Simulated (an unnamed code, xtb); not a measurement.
Molecule: NbF2, net charge 0, quartet state. The spin state was set by rule; other spins were not relaxed. SMILES: [F][Nb][F]

Atoms: Nb1, F2, F3. Bonds: Nb1-F2, Nb1-F3.

Optimised bond lengths (Å) and angles (degrees) at several levels: GFN-FF with xtb; GFN1-xTB with xtb; r2SCAN/def2-TZVP with the unnamed code; wB97X-V/def2-TZVP with the unnamed code; MP2/def2-TZVP with the unnamed code.

```tsv
coordinate	GFN-FF	GFN1-xTB	r2SCAN/def2-TZVP	wB97X-V/def2-TZVP	MP2/def2-TZVP
Nb1-F2	1.802	1.766	1.876	1.882	(withheld)
F2-Nb1-F3	180.0	180.0	161.5	162.1	(withheld)
```

Task: Complete the blanks.

Result: 
- Nb1-F2, MP2/def2-TZVP: 1.893
- F2-Nb1-F3, MP2/def2-TZVP: 170.4
